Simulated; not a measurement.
Two structures of C$_{2}$H$_{7}$AlCl$_{2}$, singlet, reached by relaxing down either side of one saddle point (PBE0-D4/def2-TZVP). Energies are electronic, without zero-point energy. Basis: def2-TZVPP and def2-QZVPP; cores frozen in the correlated methods. Extrapolation: Hartree–Fock as exp(−7.88 √X), correlation as X^−2.97. First:

```
atom    x (Å)    y (Å)    z (Å)
 Al1   0.9958   0.4773   0.7816
 Cl2   0.1421   1.7147   2.2449
  C3   1.0409   0.9923  -1.0769
 Cl4   2.1063  -1.1527   1.4970
  H5  -1.5436  -0.1129   0.7163
  C6  -1.4866  -1.0619   0.1754
  H7   1.1282   0.1216  -1.7304
  H8   1.9089   1.6325  -1.2632
  H9   0.1492   1.5575  -1.3566
 H10  -1.6183  -0.8857  -0.8905
 H11  -2.2835  -1.7019   0.5529
 H12  -0.5395  -1.5810   0.3494
```

Second:

Al1  (0.272, -0.212, 0.161)
Cl2  (-0.892, 1.622, 1.707)
C3  (1.134, 0.953, -1.134)
Cl4  (1.477, -0.732, 1.881)
H5  (-0.026, 1.065, 2.496)
C6  (-1.249, -1.376, -0.168)
H7  (1.782, 0.372, -1.799)
H8  (1.760, 1.707, -0.651)
H9  (0.404, 1.469, -1.765)
H10  (-2.006, -0.889, -0.790)
H11  (-1.726, -1.698, 0.761)
H12  (-0.930, -2.280, -0.698)
(Å)

Which bonds change from the first to the second?

CH₃AlCl₂ ([CH3][Al]([Cl])[Cl]) + CH₄ → C₂H₆AlCl ([CH3][Al]([CH3])[Cl]) + HCl (still joined by a long Al–Cl bond); bonds formed: Al1–C6, Cl2–H5; bonds broken: H5–C6; bonds weakened to dative contacts: Al1–Cl2.

Give the saddle point's structure and its height above each. (Judge from chemistry; the value comes from the calculation.)

By the calculation: 1.996 eV above the first and 0.423 eV above the second (CCSD(T) at an estimated basis limit (MP2 extrapolated from triple and quadruple zeta, plus CCSD(T) − MP2 in triple zeta)).
| atom | x (Å) | y (Å) | z (Å) |
| --- | --- | --- | --- |
| Al1 | 0.5599 | -0.0871 | 0.3335 |
| Cl2 | -0.5976 | 1.4196 | 1.9072 |
| C3 | 1.1426 | 0.9825 | -1.1714 |
| Cl4 | 1.9483 | -1.1521 | 1.5159 |
| H5 | -1.1230 | 0.2723 | 1.2783 |
| C6 | -1.2215 | -1.0414 | 0.2215 |
| H7 | 1.5149 | 0.3463 | -1.9802 |
| H8 | 1.9585 | 1.6499 | -0.8817 |
| H9 | 0.3309 | 1.5943 | -1.5733 |
| H10 | -1.9139 | -0.6173 | -0.5093 |
| H11 | -1.7939 | -1.4082 | 1.0800 |
| H12 | -0.8052 | -1.9592 | -0.2206 |

T1 diagnostic: at most 0.009.

Labels in which every atom is bracketed show which atoms are joined, not bond orders.

For scale, one of the runs: CCSD(T)/def2-TZVPP, 286 basis functions, launched by `dft run in.yaml --threads 8 --pin off --events-out ev --progress --plain --max-ram 19148MiB`. The run took 71 s on 8 CPU threads of an Intel Xeon Platinum 8488C (shared host), with 8.1 GiB of host memory at its peak.
